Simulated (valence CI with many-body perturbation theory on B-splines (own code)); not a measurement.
Results of a calculation; reference values are marked as such.
Sensitivity of CI+MBPT for At⁷⁰⁺

Level of theory: valence CI with perturbative core correlation (CI+MBPT): five valence electrons over a frozen Dirac-Fock core [Ne], a basis of 6 s, 6 p, 5 d, 3 f, 1 g functions for each j, with the one-electron correlation potential Σ1 (screened to all orders), the two-electron term Σ2, the three-electron term Σ3, Breit, model QED; selected single and double excitations, second order for the rest, scaled by the run's own slope (own B-spline code, finite nucleus).

No measured spectrum was set against this ion. As an estimate, large intervals hold to a few tenths of a per cent, small ones and those within an open d or f shell to about a per cent. Among the levels kept, up to 810 cm⁻¹ of a level comes from second order outside the variational space, and about a tenth of that is noise between levels of different J, which matters for small intervals.

The reference run has the lowest level (3s^2 3p1/2^2 3p3/2) J=3/2 and an ionisation energy of 8478.65 eV. Its largest variational space holds 10000 state functions.

Levels are named by their leading jj configuration (3d3/2^4 stands for four electrons in 3d with j = 3/2), which in mixed levels can hold well under half, so a name can repeat and another be missing. Letters in brackets count levels of one name in rising energy.

Changed runs:
A. correlating orbitals by l 3 3 3 2 1 → 1 6 3 3 3
B. factor on the speed of light 1 → 10; QED terms on → off
C. natural orbitals for correlation on → off; lowest core n in screening and Σ2 1 → 4
D. scale of Σ1 1 → 0 (bad on purpose)

Excitation energies of the reference run in cm⁻¹, and shifts in cm⁻¹:

```csv
Level,Reference,A,D
(3s^2 3p1/2^2 3d3/2) J=3/2,2216370,-418,+2360
(3s^2 3p1/2^2 3d5/2) J=5/2,3596700,-472,+556
(3s^2 3p1/2 3p3/2^2) J=3/2,5488050,+33,-2232
(3s^2 3p1/2 3p3/2^2) J=5/2,5597260,-14,-2230
(3s^2 3p1/2 3p3/2^2) J=1/2,5747040,-6.1,-2239
(3s 3p1/2^2 3p3/2^2) J=5/2,7258250,-461,+249
(3s 3p1/2^2 3p3/2^2) J=3/2,7518840,-420,+199
(3s 3p1/2^2 3p3/2^2) J=1/2,7558950,-452,+224
(3s^2 3p1/2 3p3/2 3d3/2) J=5/2 [a],7673180,-374,+126
(3s^2 3p1/2 3p3/2 3d3/2) J=1/2 [a],7709130,-343,+118
(3s^2 3p1/2 3p3/2 3d3/2) J=3/2 [a],7718010,-381,+145
(3s^2 3p1/2 3p3/2 3d3/2) J=7/2,7789220,-435,+113
Ionisation energy (eV),8478.65,+0.022,-0.97
```

Run B ends with another lowest level, (3s^2 3p1/2 3p3/2^2) J=3/2, and an ionisation energy of 8310.85 eV.

Run C: It gave no result: the setting left no core shell for the response of the core. The program said: "need at least one array to concatenate".

Run times: 5 timed runs behind this (1 unconverged or failed) lasted 12 to 19 s of wall time each (median 18 s), on one thread of Arm Neoverse V1. The hosts were shared with other jobs, which can slow a run.
